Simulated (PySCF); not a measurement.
## Spin–spin couplings to the heavy atom in SMILES Nc1cccc(I)c1, C6H6IN

Geometry:
```
atom   x (Å)   y (Å)   z (Å)
  N1  -2.262  -0.595  -0.134
  C2  -0.942  -0.209  -0.065
  C3  -0.559   1.114  -0.345
  C4   0.781   1.481  -0.317
  C5   1.781   0.557  -0.012
  C6   1.393  -0.753   0.265
  I7   2.866  -2.185   0.729
  C8   0.060  -1.147   0.245
  H9  -2.957   0.135  -0.061
 H10  -2.517  -1.451   0.340
 H11  -1.324   1.855  -0.590
 H12   1.057   2.515  -0.536
 H13   2.830   0.851   0.009
 H14  -0.215  -2.180   0.465
```

Method: indirect couplings at PBE/pcJ-1 (dyall-v2z on I), isolated molecule, Gaussian nuclear model, structure from PBE0-D3(BJ)/def2-SVP; PySCF 2.14.0.

Non-relativistic values:
| coupling | atoms | J (Hz) |
| --- | --- | --- |
| 1J(127I,13C) | I7 – C6 | -158.0 |
| 2J(127I,13C) | I7 – C5 | 4.8 |
| 2J(127I,13C) | I7 – C8 | 6.0 |
| 3J(127I,13C) | I7 – C2 | 2.8 |
| 3J(127I,13C) | I7 – C4 | 3.4 |
| 3J(127I,1H) | I7 – H13 | 6.2 |
| 3J(127I,1H) | I7 – H14 | 6.8 |
| 4J(127I,1H) | I7 – H12 | 2.3 |
| 5J(127I,1H) | I7 – H9/H10 | 0.8 |
| 5J(127I,1H) | I7 – H11 | 2.2 |

What do two-component X2C with spin–orbit coupling give?

Results:


| coupling | atoms | with spin–orbit (Hz) |
| --- | --- | --- |
| 1J(127I,13C) | I7 – C6 | -181.1 |
| 2J(127I,13C) | I7 – C5 | 0.4 |
| 2J(127I,13C) | I7 – C8 | 1.3 |
| 3J(127I,13C) | I7 – C2 | 1.6 |
| 3J(127I,13C) | I7 – C4 | 2.4 |
| 3J(127I,1H) | I7 – H13 | 7.0 |
| 3J(127I,1H) | I7 – H14 | 7.9 |
| 4J(127I,1H) | I7 – H12 | 2.8 |
| 5J(127I,1H) | I7 – H9/H10 | 0.8 |
| 5J(127I,1H) | I7 – H11 | 3.0 |

The largest listed coupling, 1J(127I,13C), ends at 1.15 times its non-relativistic value. Equivalent partners are averaged, as under fast rotation. Couplings to strongly quadrupolar nuclei (127I) are seldom resolved in solution.

Run times: of two timed runs behind this (PBE/pcJ-1 I:dyall-v2z indirect spin-spin coupling; inputs of 14 atoms), the shorter took 48 s of wall time and the longer 58 s, on one thread of AMD EPYC 9R14 or Intel Xeon Platinum 8488C. The hosts were shared with other jobs.
